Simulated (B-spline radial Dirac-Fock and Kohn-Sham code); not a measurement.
## X-ray scattering factor of Rn⁶⁺

System: the Rn⁶⁺ ion, configuration [Xe] 4f14 5d10 6s2, inside a Watson sphere of charge -6 and radius 2.4 Å (a model of the Madelung potential; inside it an electron's potential energy is raised by 36.0 eV).

Input file task.json (cfg lists n, l and occupation; rrms is the nuclear radius in fm):

```json
{"items": [{
  "Z": 86,
  "q": 6,
  "cfg": [[1, 0, 2], [2, 0, 2], [2, 1, 6], [3, 0, 2], [3, 1, 6], [3, 2, 10], [4, 0, 2], [4, 1, 6], [4, 2, 10], [4, 3, 14], [5, 0, 2], [5, 1, 6], [5, 2, 10], [6, 0, 2]],
  "A": 222,
  "rrms": 5.6915,
  "watson": [-6, 2.4],
  "do": ["scatter"],
  "s": [0.0, 0.05, 0.1, 0.15, 0.2, 0.25, 0.3, 0.35, 0.4, 0.45, 0.5, 0.6, 0.7, 0.8, 0.9, 1.0, 1.1, 1.2, 1.4, 1.6, 1.8, 2.0, 2.5, 3.0, 3.5, 4.0, 5.0, 6.0],
  "pz": [0, 0.1, 0.2, 0.3, 0.4, 0.5, 0.6, 0.8, 1.0, 1.2, 1.4, 1.6, 1.8, 2.0, 2.5, 3.0, 4.0, 5.0, 7.0, 10.0, 15.0, 20.0, 30.0, 40.0, 60.0, 100.0],
  "hv_scatter": [2000, 5000, 8047.8, 20000, 30000, 50000, 500000, 1000000]
}]}
```

Run with: `python xray_run.py task.json out`

Model: configuration-average Dirac-Fock orbitals. Program: a radial B-spline solver. f₀ is the Fourier transform of the spherical electron density, S the Waller-Hartree incoherent function, and s = sin θ/λ. The electron scattering factor follows from the Mott-Bethe formula f_e = 0.023934 Å⁻¹·(Z − f₀)/s².

```
s (Å⁻¹)      f₀       S  f_e (Å)
      0  80.000   0.000        –
   0.05  79.420   0.628   62.999
    0.1  77.751   2.292   19.744
   0.15  75.190   4.503   11.498
    0.2  72.006   6.827    8.373
   0.25  68.472   9.068    6.712
    0.3  64.825  11.225    5.631
   0.35  61.239  13.346    4.838
    0.4  57.823  15.445    4.215
   0.45  54.634  17.505    3.707
    0.5  51.693  19.504    3.284
    0.6  46.535  23.297    2.624
    0.7  42.208  26.833    2.139
    0.8  38.521  30.074    1.776
    0.9  35.300  32.953    1.498
      1  32.422  35.468    1.282
    1.1  29.813  37.687    1.111
    1.2  27.440  39.691    0.973
    1.4  23.372  43.286    0.765
    1.6  20.201  46.509    0.615
    1.8  17.848  49.451    0.503
      2  16.138  52.153    0.418
    2.5  13.387  57.829    0.278
      3  11.280  61.950    0.199
    3.5   9.324  64.906    0.150
      4   7.682  67.147    0.117
      5   5.648  70.413    0.077
      6   4.701  72.680    0.054
```

f₀ starts at the number of electrons, 80, and has fallen to half at s ≈ 0.76 Å⁻¹. The sum of ⟨r²⟩ over the electrons is 31.85 bohr². For an ion f_e diverges as s goes to zero, because of the net charge.

Values without a named source are computed, but for edge energies of neutral atoms, which are taken from tables.
